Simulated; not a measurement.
```yaml
crystal:
  periodic: [true, true, true]
  atoms:
    - {symbol: W, position_ang: [0.007281, -0.004584, -0.600895]}
    - {symbol: Si, position_ang: [-0.014406, 0.002702, 1.970470]}
    - {symbol: F, position_ang: [-0.993094, 1.110385, 2.693044]}
    - {symbol: F, position_ang: [1.409564, 0.294877, 2.740209]}
    - {symbol: F, position_ang: [-0.493294, -1.378242, 2.724856]}
    - {symbol: C, position_ang: [0.010881, 0.008040, -2.625232]}
    - {symbol: O, position_ang: [0.009339, 0.019127, -3.789503]}
    - {symbol: C, position_ang: [2.056376, -0.015274, -0.449269]}
    - {symbol: O, position_ang: [3.207245, -0.022771, -0.319587]}
    - {symbol: C, position_ang: [-2.041160, 0.003991, -0.460922]}
    - {symbol: O, position_ang: [-3.193726, 0.005261, -0.340092]}
    - {symbol: C, position_ang: [0.014733, 2.042604, -0.441549]}
    - {symbol: O, position_ang: [0.021333, 3.193548, -0.307538]}
    - {symbol: C, position_ang: [0.000974, -2.054041, -0.459437]}
    - {symbol: O, position_ang: [-0.002047, -3.205623, -0.334544]}
basis:
  gaussian: {orbitals: def2-TZVPP}
total_charge: -2
magnetization: {spin_polarized: true, initial_magnetization: 1}
hamiltonian: {xc: {name: r2SCAN}, dispersion: rvv10}
scf: {lower_state_search: light}
```

```sh
$ dft run in.yaml --threads 4 --pin off --events-out ev --progress --plain --max-ram 9574MiB
```

Shortened log:

```
Error: YAML parse error: error: line 2 column 3: crystal: missing field `lattice` (a structure is typed as `lattice` and `atoms`, a molecule's as `atoms` in Å alone, or read from a run's directory, `checkpoint`)
 --> <input>:2:3
  |
1 | crystal:
2 |   periodic: [true, true, true]
  |   ^ crystal: missing field `lattice` (a structure is typed as `lattice` and `atoms`, a molecule's as `atoms` in Å alone, or read from a run's directory, `checkpoint`)
3 |   atoms:
4 |     - {symbol: W, position_ang: [0.007281, -0.004584, -0.600895]}
  |
```

(1) What is wrong with this run?

Answers

(1) The species is marked periodic without a cell. The program refused the input.

The run behind this (15 atoms in its input) lasted 0.05 s of wall time on 4 threads of Intel Xeon at 2.5 GHz. The host was shared with other jobs. The program was a development build.
